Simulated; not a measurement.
**Worked example: the barrier**

An elementary step of C$_{2}$H$_{9}$AlO$_{2}$, singlet (C₂H₇AlO ([CH3][Al]([CH3])[OH]) + H₂O → CH₅AlO₂ ([CH3][Al]([OH])[OH]) + CH₄; bonds formed: C2–H5; dative contacts that become bonds: Al1–O6; bonds broken: Al1–C2, H5–O6). “Start” is the structure reached by relaxing down from the saddle towards the reactants; PBE0-D4/def2-TZVP structures. The saddle:

Al1  (0.200, -0.418, -0.161)
C2  (0.333, 1.599, 0.490)
C3  (-1.448, -1.267, 0.430)
O4  (1.733, -1.178, -0.054)
H5  (0.349, 1.198, -0.941)
O6  (0.195, 0.421, -1.828)
H7  (0.922, 2.465, 0.168)
H8  (0.860, 1.249, 1.388)
H9  (-0.652, 1.960, 0.792)
H10  (-1.567, -2.262, -0.010)
H11  (-2.326, -0.679, 0.149)
H12  (-1.475, -1.391, 1.517)
H13  (1.884, -1.995, 0.416)
H14  (0.992, 0.297, -2.354)
(Å)

Program: an electronic-structure code. Basis: def2-TZVPP and def2-QZVPP. Cores are frozen in the correlated methods.

Energies in eV:

| quantity | saddle | start |
| --- | --- | --- |
| Hartree–Fock, triple zeta (X = 3) | -12865.06384 | -12866.26618 |
| Hartree–Fock, quadruple zeta (X = 4) | -12865.57937 | -12866.77343 |
| MP2 correlation, X = 3 | -26.34247 | -25.90534 |
| MP2 correlation, X = 4 | -28.24840 | -27.81236 |
| CCSD(T) correlation, X = 3 | -28.33167 | -27.96312 |

(1) Work out the barrier at the basis limit: extrapolate Hartree–Fock as E(X) = E∞ + A exp(−7.88 √X) and the MP2 correlation as E(X) = E∞ + B X^−2.97 (the exponents that Neese and Valeev fitted for def2-TZVPP and QZVPP), then add CCSD(T) − MP2 in triple zeta.

The T1 diagnostic stays at or below 0.012.

Results:

(1) Each step is linear, so take the differences first (saddle − start): Hartree–Fock 1.20234 (X = 3) and 1.19406 (X = 4); MP2 correlation -0.43713 and -0.43604; CCSD(T) correlation -0.36855.
Two points give E∞ = E(4) + w [E(4) − E(3)], with w = 1/(exp(7.88 (2 − √3)) − 1) = 0.1377 for Hartree–Fock and w = 1/((4/3)^2.97 − 1) = 0.7407 for the correlation.
Hartree–Fock: 1.19406 + 0.1377 × (-0.00828) = 1.1929 eV.
MP2 correlation: -0.43604 + 0.7407 × 0.00109 = -0.4352 eV.
CCSD(T) − MP2: -0.36855 − (-0.43713) = 0.0686 eV.
Sum: 1.1929 + (-0.4352) + 0.0686 = 0.8263 eV, or 19.05 kcal/mol. Plain CCSD(T) in triple zeta gives 0.8338 eV, so the larger basis shifts the result by -0.0075 eV.

The step is the kind of ligand exchange by which a precursor binds to a hydroxyl group, or is hydrolysed, in atomic layer deposition of oxides.

Labels in which every atom is bracketed show which atoms are joined, not bond orders.

For scale, one of the runs: CCSD(T)/def2-TZVPP, 292 basis functions, launched by `dft run in.yaml --threads 8 --pin off --events-out ev --progress --plain --max-ram 19148MiB`. Hardware: 8 CPU threads of an Intel Xeon, shared host. Wall time 3.2 min; peak host memory 9.6 GiB.
